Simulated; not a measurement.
Values are calculated unless marked as measured or tabulated.
Ra3+, 85 electrons, occupied as [Hg] 6p4 7p1 (not the ground configuration). Code: a radial shooting solver on a logarithmic mesh with Libxc functionals. Model: Dirac Kohn-Sham, PBE, spin-unpolarised, spherical densities, finite nucleus; open shells are shared between the two j in proportion to 2j + 1; Fermi nuclear charge, rms radius 5.7211 fm.

Normalised radial functions P(r) = r R(r) (large component), r in bohr:

```
   r/bohr * 6s1/2 (the largest magnitude, 0.939, reaches the edge; | marks zero)
0.0005715                             |*
0.0006707                             |*
0.0007871                             |*
0.0009236                             | *
 0.001084                             | *
 0.001272                             | *
 0.001493                             | *
 0.001752                             | *
 0.002039                             | *
 0.002393                             |  *
 0.002808                             |  *
 0.003295                             |  *
 0.003867                             |  *
 0.004538                             |  *
 0.005326                             |  *
  0.00625                             |  *
 0.007334                             |  *
 0.008607                             |  *
   0.0101                             |  *
  0.01185                             | *
  0.01391                             |*
  0.01632                             *
  0.01915                            *|
  0.02248                           * |
  0.02617                          *  |
  0.03071                         *   |
  0.03604                        *    |
  0.04229                        *    |
  0.04963                         *   |
  0.05824                           * |
  0.06834                             *
   0.0802                             |  *
  0.09412                             |     *
   0.1104                             |      *
   0.1296                             |      *
   0.1521                             |   *
   0.1785                            *|
   0.2095                       *     |
   0.2458                   *         |
   0.2885                   *         |
   0.3358                       *     |
   0.3941                             |*
   0.4625                             |        *
   0.5427                             |             *
   0.6369                             |             *
   0.7474                             |        *
    0.877                           * |
    1.029                *            |
    1.208       *                     |
    1.417  *                          |
    1.663   *                         |
    1.952       *                     |
    2.291              *              |
    2.688                    *        |
    3.154                        *    |
    3.702                           * |
    4.309                            *|
    5.057                             *
    5.935                             *
    6.964                             *
    8.173                             *
    9.591                             *
    11.25                             *
    13.21                             *
```

6s1/2: eigenvalue -62.830 eV, 5 radial nodes at r = 0.0167, 0.0679, 0.175, 0.387, 0.858 bohr, <r> = 1.63 bohr, 90 % of the charge inside 2.30 bohr.

Time and hardware: the run behind this took 0.35 s (wall time) on one thread (processor not recorded).
